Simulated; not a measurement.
Species: the hafnium ion Hf3+. Configuration: [Kr] 4d10 4f14 5s1.75 5p6 5d1 5f0.25 (fractional occupations, a model configuration). Method: Dirac Kohn-Sham, exchange-only B88, spin-unpolarised, spherical densities, finite nucleus; open shells fill j = l - 1/2 first; Fermi nuclear charge, rms radius 5.347 fm; computed with a radial shooting solver on a logarithmic mesh with Libxc functionals.

Normalised radial functions P(r) = r R(r) (large component), r in bohr:

r	4f5/2
0.003399	0.0000
0.004681	0.0000
0.006447	0.0000
0.008808	0.0000
0.01213	0.0002
0.0167	0.0005
0.023	0.0015
0.03143	0.0044
0.04328	0.0127
0.0596	0.0346
0.08142	0.0854
0.1121	0.1959
0.1544	0.3979
0.2109	0.6876
0.2905	1.0124
0.4001	1.2212
0.5465	1.1955
0.7527	0.9588
1.036	0.6371
1.416	0.3546
1.95	0.1546
2.685	0.0495
3.669	0.0107
5.052	0.0012
6.958	0.0001
9.505	0.0000
13.09	0.0000

4f5/2: eigenvalue -46.338 eV, 0 radial nodes, <r> = 0.666 bohr, 90 % of the charge inside 1.12 bohr.

Cost: the calculation behind this took 0.17 s of wall time on one thread (processor not recorded).
